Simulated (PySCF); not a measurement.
Isomers of C9H12S, mass 152.066 u with the commonest isotopes. Level of theory: PySCF 2.14.0, PBE0-D3(BJ)/def2-SVP geometry optimisation, gas phase. One conformer each, none proved a minimum here; rigid rotors.

**Question.** Order these by rotational constant B, smallest first.
A. `[SH:1][CH2:2][CH2:3][CH2:4][c:5]1[cH:6][cH:7][cH:8][cH:9][cH:10]1` with H–S1–C2–C3 -61°, S1–C2–C3–C4 -59°, C2–C3–C4–C5 -60°, C3–C4–C5–C6 -79°
B. `[cH:1]1[cH:2][s:3][c:4]([CH:5]2[CH2:6][CH2:7][CH2:8][CH2:9]2)[cH:10]1` with S3–C4–C5–C6 -62°, C4–C5–C6–C7 125°, C5–C6–C7–C8 26°, C6–C7–C8–C9 -41°, C7–C8–C9–C5 40°
C. `[CH3:1][CH2:2][c:3]1[cH:4][cH:5][c:6]([S:7][CH3:8])[cH:9][cH:10]1` with C1–C2–C3–C4 96°, C5–C6–S7–C8 1°

**Answer.** C (538.8 MHz), A (656.0 MHz), B (712.7 MHz).

**Question.** Order these by rotational constant C, largest first.
A. `[cH:1]1[cH:2][s:3][c:4]([CH:5]2[CH2:6][CH2:7][CH2:8][CH2:9]2)[cH:10]1` with S3–C4–C5–C6 -62°, C4–C5–C6–C7 125°, C5–C6–C7–C8 26°, C6–C7–C8–C9 -41°, C7–C8–C9–C5 40°
B. `[SH:1][CH2:2][CH2:3][CH2:4][c:5]1[cH:6][cH:7][cH:8][cH:9][cH:10]1` with H–S1–C2–C3 -61°, S1–C2–C3–C4 -59°, C2–C3–C4–C5 -60°, C3–C4–C5–C6 -79° (benzenepropanethiol)
C. `[CH3:1][CH2:2][c:3]1[cH:4][cH:5][c:6]([S:7][CH3:8])[cH:9][cH:10]1` with C1–C2–C3–C4 96°, C5–C6–S7–C8 1°

**Answer.** A (668.6 MHz), B (563.2 MHz), C (488.2 MHz).

**Question.** Order these by out-of-plane moment Σ m c² = (Ia + Ib − Ic)/2, largest first.
A. `[SH:1][CH2:2][CH2:3][CH2:4][c:5]1[cH:6][cH:7][cH:8][cH:9][cH:10]1` with H–S1–C2–C3 -61°, S1–C2–C3–C4 -59°, C2–C3–C4–C5 -60°, C3–C4–C5–C6 -79° (benzenepropanethiol)
B. `[CH3:1][CH2:2][c:3]1[cH:4][cH:5][c:6]([S:7][CH3:8])[cH:9][cH:10]1` with C1–C2–C3–C4 96°, C5–C6–S7–C8 1°
C. `[cH:1]1[cH:2][s:3][c:4]([CH:5]2[CH2:6][CH2:7][CH2:8][CH2:9]2)[cH:10]1` with S3–C4–C5–C6 -62°, C4–C5–C6–C7 125°, C5–C6–C7–C8 26°, C6–C7–C8–C9 -41°, C7–C8–C9–C5 40°

**Answer.** C (65.77 u·Å²), A (50.37 u·Å²), B (25.68 u·Å²).

| SMILES | point group | Ia (u·Å²) | Ib (u·Å²) | Ic (u·Å²) | κ | μa (D) | μb (D) | μc (D) |
| --- | --- | --- | --- | --- | --- | --- | --- | --- |
| c1csc(C2CCCC2)c1 | C1 | 178.26 | 709.13 | 755.84 | -0.96 | 0.40 | 0.54 | 0.06 |
| SCCCc1ccccc1 | C1 | 227.63 | 770.43 | 897.32 | -0.89 | 0.21 | 1.57 | 0.43 |
| CCc1ccc(SC)cc1 | C1 | 148.53 | 938.02 | 1035.18 | -0.97 | 0.24 | 1.32 | 0.01 |

Run times: 3 timed runs behind this (PBE0-D3(BJ)/def2-SVP geometry optimisation; inputs of 22 atoms) took 2 to 3.2 min of wall time each, on one thread of Arm Neoverse V2 (where recorded). Some hosts were shared with other jobs.
